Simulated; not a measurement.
Ionisation ladder of tungsten, from W44+ to W65+. Each ion is in the ground configuration listed by NIST, and IE = E(next ion) - E(this ion). Calculated with a radial shooting solver on a logarithmic mesh with Libxc functionals: scalar-relativistic Kohn-Sham, PBEsol, spin-polarised, spherical densities, finite nucleus; open shells are filled with parallel spins first (spin-orbit coupling, left out, can overturn this in heavy ions); Fermi nuclear charge, rms radius 5.3658 fm.

species,configuration,E (hartree),"IE, Delta-SCF (eV)",<r> HOMO (bohr),"IE, NIST (eV)",kind,error (eV)
W44+,[Ar] 3d10 4s2,-14825.6378,2362.6,0.393,2355,semi-emp.,+8.1
W45+,[Ar] 3d10 4s1,-14738.8124,2423.9,0.391,2414.1,semi-emp.,+9.8
W46+,[Ar] 3d10,-14649.7348,4078.7,0.177,4057,exp.,+21.7
W47+,[Ar] 3d9,-14499.8460,4205.1,0.175,4180,semi-emp.,+25.1
W48+,[Ar] 3d8,-14345.3098,4332.6,0.174,4309,semi-emp.,+23.6
W49+,[Ar] 3d7,-14186.0892,4460.9,0.173,4446,semi-emp.,+14.9
W50+,[Ar] 3d6,-14022.1528,4589.9,0.171,4578,semi-emp.,+11.9
W51+,[Ar] 3d5,-13853.4774,4757.0,0.170,4709,semi-emp.,+48.0
W52+,[Ar] 3d4,-13678.6626,4891.5,0.168,4927,semi-emp.,-35.5
W53+,[Ar] 3d3,-13498.9050,5026.9,0.167,5063,semi-emp.,-36.1
W54+,[Ar] 3d2,-13314.1693,5163.2,0.166,5209,semi-emp.,-45.8
W55+,[Ar] 3d1,-13124.4261,5300.0,0.165,5348,semi-emp.,-48.0
W56+,[Ar],-12929.6548,5833.5,0.185,5719,semi-emp.,+114.5
W57+,[Ne] 3s2 3p5,-12715.2764,5953.8,0.184,5840,semi-emp.,+113.8
W58+,[Ne] 3s2 3p4,-12496.4769,6072.1,0.183,5970,semi-emp.,+102.1
W59+,[Ne] 3s2 3p3,-12273.3312,6228.4,0.182,6093,semi-emp.,+135.4
W60+,[Ne] 3s2 3p2,-12044.4426,6351.5,0.181,6596,semi-emp.,-244.5
W61+,[Ne] 3s2 3p1,-11811.0301,6472.4,0.181,6735,semi-emp.,-262.6
W62+,[Ne] 3s2,-11573.1723,7016.4,0.183,7000,semi-emp.,+16.4
W63+,[Ne] 3s1,-11315.3254,7149.2,0.183,7130,semi-emp.,+19.2
W64+,[Ne],-11052.5990,16019.4,0.0681,15566,semi-emp.,+453.4
W65+,[He] 2s2 2p5,-10463.8976,16348.4,0.0677,15896,semi-emp.,+452.4

Reference values: NIST Atomic Spectra Database (exp. = measured, semi-emp. = semi-empirical, theory = theoretical value adopted there). Errors are taken from the NIST values before rounding. The ionisation energy per charge of the ion left behind rises most, in proportion, at W64+ ([Ne]), from 111.71 to 246.45 eV. Against the entries that are not theoretical the mean signed error is +0.3 % and the largest -3.9 %. Open shells are spherical and high-spin; term and fine-structure splittings are not resolved. Spin-orbit splitting is averaged out at the scalar-relativistic level.

Cost: 23 timed runs behind this took 0.08 to 0.18 s of wall time each (median 0.14 s), on one thread (processor not recorded).
